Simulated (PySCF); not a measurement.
# Predicted spectroscopic data

Calculated, not measured (PySCF): GIAO PBE0/pcSseg-1 shieldings, J couplings at B3LYP/pcJ-1 (spin–dipole term left out of most H,H and C,H couplings), GFN2-xTB structure. Averaged over atoms made equivalent by symmetry, fast rotation or ring inversion, in vacuum, no relativistic terms, one conformer.

Shifts are taken against calculated references (same method and geometry level): TMS for 1H and 13C. Multiplet labels drop J under 1 Hz and among equivalent protons, and merge close values. Unscaled 3J(H,H) run several per cent high. Splittings of carbon signals by F and P are missing where no couplings were computed. Where no couplings were computed, multiplicities follow the n + 1 count of equivalent neighbours, and m marks all less simple cases (inequivalent or close neighbours, rings, F or P nearby). One-bond C–F couplings are unscaled and too large by tens of Hz. Shifts are as computed. Against solution values, carbons near 30 ppm lie about +3 ppm off and those near 130 ppm about +5 ppm. Of 1211 compounds with measured shifts, 218 miss one by over three times the rms of a fit or turn the order of signals round; such compounds aren't used in these exercises.

Compound 1 (C4H5F3). 1H NMR (600 MHz, computed): δ 1.37 (tqt, J = 9.3, 5.5, 5.4 Hz, 1H), 0.83 (m, 2H), 0.70 (m, 2H). 13C{1H} NMR (computed): δ 136.1 (q, J = 337.9 Hz), 16.5 (q, J = 36.2 Hz), 4.3 (q, J = 1.9 Hz). Structure: `InChI=1S/C4H5F3/c5-4(6,7)3-1-2-3/h3H,1-2H2`.

Compound 2 (C7H12FP). 1H NMR (600 MHz, computed): δ 6.11 (m, 1H), 5.50 (m, 1H), 5.24 (m, 1H), 2.94 (m, 2H), 2.49 (m, 1H), 1.25 (d, 6H). 13C{1H} NMR (computed): δ 241.1 (C), 141.5 (CH), 121.8 (CH2), 41.8 (CH), 33.4 (CH2), 23.6 (CH3). Structure: `C=CC/P=C(\F)C(C)C`.

Wall time of the runs: B3LYP/pcJ-1 indirect spin-spin coupling (12 atoms), 32 s; PBE0/pcSseg-1 NMR shielding (2 runs, 12 to 21 atoms), 11 to 72 s each. They ran on one thread of Arm Neoverse N1 (where recorded). The times give a sense of scale, and aren't a controlled comparison. Some hosts were shared with other jobs.
